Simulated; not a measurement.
All-electron atom: the rhenium ion Re+ in [Xe] 4f14 5d5 6s1. Calculated with a radial shooting solver on a logarithmic mesh with Libxc functionals: Dirac Kohn-Sham, exchange-only B88, spin-unpolarised, spherical densities, finite nucleus; open shells fill j = l - 1/2 first; Fermi nuclear charge, rms radius 5.3698 fm.

Radial electron density D(r) = 4 pi r^2 rho(r):

r (bohr),D(r) (e/bohr)
0.00275,34.96
0.003201,42.14
0.003756,50.68
0.004408,60.08
0.005132,69.54
0.006022,79.61
0.007067,89.16
0.008228,97.00
0.009655,103.2
0.01124,106.4
0.01319,106.6
0.01548,103.9
0.01802,99.82
0.02115,95.79
0.02482,94.61
0.02889,98.14
0.0339,107.3
0.03978,120.2
0.04632,131.6
0.05435,137.6
0.06327,134.3
0.07425,123.0
0.08714,111.0
0.1014,106.9
0.119,113.3
0.1397,124.0
0.1626,125.8
0.1908,111.5
0.2222,88.27
0.2607,69.38
0.306,66.74
0.3562,74.35
0.418,78.40
0.4905,69.61
0.5711,52.99
0.6701,36.07
0.7864,25.19
0.9155,19.72
1.074,15.93
1.251,12.37
1.468,8.664
1.722,5.629
2.005,3.634
2.353,2.291
2.761,1.420
3.215,0.8453
3.772,0.4333
4.427,0.1870
5.154,0.06915
6.048,0.01900
7.041,0.004238
8.262,0.0006245

D(r) has 4 maxima, at r = 0.0123, 0.0557, 0.154, 0.408 bohr, and minima at 0.0240, 0.0998, 0.289 bohr, inside which lie 2.03, 11.10, 29.95 electrons.

Timing: the run behind this took 0.26 s (wall time) on one thread (processor not recorded).
